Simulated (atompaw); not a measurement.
**neptunium PAW (atompaw): all-electron and pseudo phase curves**

atompaw 4.2.0.5 input, output lines left out:

```
Np 93
LDA-PW loggrid 2001 logderivrange -6 5 276
7 7 6 5 0 0
7 0 0
7 1 0
6 2 0
5 3 4
0 0 0
c
c
c
c
c
v
v
c
c
c
c
v
v
c
c
c
v
c
v
3
3.00 2.60 2.40 1.75
n
n
y
-0.5
n
y
1.4
n
custom rrkj vanderbiltortho besselshape
bessel
2.45
3.00
3.00
3.00
3.00
3.00
1.65
3.00
```

The phase is arctan(r·u′/u) with u = r·R(r), unwrapped; energies in Ry, scanned from -6 to 5 Ry. A pole is an energy at which the radial function vanishes at the test radius. The pseudo phase is shifted by a multiple of π to meet the all-electron one at the reference energy, and phase errors are pseudo minus all-electron; the curves can meet again beyond the range given. Levels narrower than the energy grid can be missing from the lists of poles.

Problem. For each channel, where are the poles, and over which energies does the pseudopotential scatter like the atom?

Solution.

| channel | radius (bohr) | reference energy (Ry) | poles, all-electron | poles, pseudo | unbroken range about the reference energy with phases within 0.05 rad | phase error 1 Ry above the reference energy (rad) |
| --- | --- | --- | --- | --- | --- | --- |
| s | 3.02 | -1.43 | -4.22, 1.72 | -4.22, 0.88, 4.99 | below 0.0 | -0.046 |
| p | 3.02 | -1.14 | -3.04, 2.79 | -3.04, 1.02 | below -0.6 | -0.305 |
| d | 3.02 | -1.75 | -1.00, 4.98 | -1.00, 2.67 | below 0.8 | -0.000 |
| f | 3.02 | -2.46 | -2.41, 1.88 | -2.41, 1.89 | below 3.8 | +0.002 |

Phases in the f channel:

| E (Ry) | all-electron | pseudo |
| --- | --- | --- |
| -6.00 | 1.421 | 1.420 |
| -5.76 | 1.417 | 1.417 |
| -5.52 | 1.413 | 1.412 |
| -5.28 | 1.408 | 1.408 |
| -5.04 | 1.403 | 1.403 |
| -4.80 | 1.397 | 1.397 |
| -4.56 | 1.391 | 1.391 |
| -4.32 | 1.384 | 1.384 |
| -4.08 | 1.376 | 1.376 |
| -3.84 | 1.366 | 1.366 |
| -3.60 | 1.355 | 1.355 |
| -3.36 | 1.341 | 1.341 |
| -3.12 | 1.321 | 1.321 |
| -2.88 | 1.286 | 1.286 |
| -2.64 | 1.172 | 1.172 |
| -2.40 | -1.613 | -1.613 |
| -2.16 | -1.782 | -1.781 |
| -1.92 | -1.833 | -1.832 |
| -1.68 | -1.875 | -1.874 |
| -1.44 | -1.923 | -1.921 |
| -1.20 | -1.985 | -1.982 |
| -0.96 | -2.076 | -2.070 |
| -0.72 | -2.223 | -2.213 |
| -0.48 | -2.493 | -2.474 |
| -0.24 | -3.010 | -2.978 |
| 0.00 | -3.681 | -3.655 |
| 0.24 | -4.119 | -4.108 |
| 0.48 | -4.345 | -4.340 |
| 0.72 | -4.472 | -4.470 |
| 0.96 | -4.553 | -4.552 |
| 1.20 | -4.610 | -4.610 |
| 1.44 | -4.653 | -4.653 |
| 1.68 | -4.687 | -4.687 |
| 1.92 | -4.717 | -4.716 |
| 2.16 | -4.744 | -4.742 |
| 2.40 | -4.769 | -4.766 |
| 2.64 | -4.794 | -4.790 |
| 2.88 | -4.821 | -4.814 |
| 3.12 | -4.851 | -4.839 |
| 3.36 | -4.886 | -4.868 |
| 3.60 | -4.931 | -4.901 |
| 3.84 | -4.992 | -4.942 |
| 4.08 | -5.086 | -4.995 |
| 4.32 | -5.248 | -5.069 |
| 4.56 | -5.584 | -5.182 |
| 4.80 | -6.285 | -5.372 |

Timing: the atompaw run behind this took 0.84 s on one thread (processor not recorded). The command was `atompaw < Np.input > Np.log`.
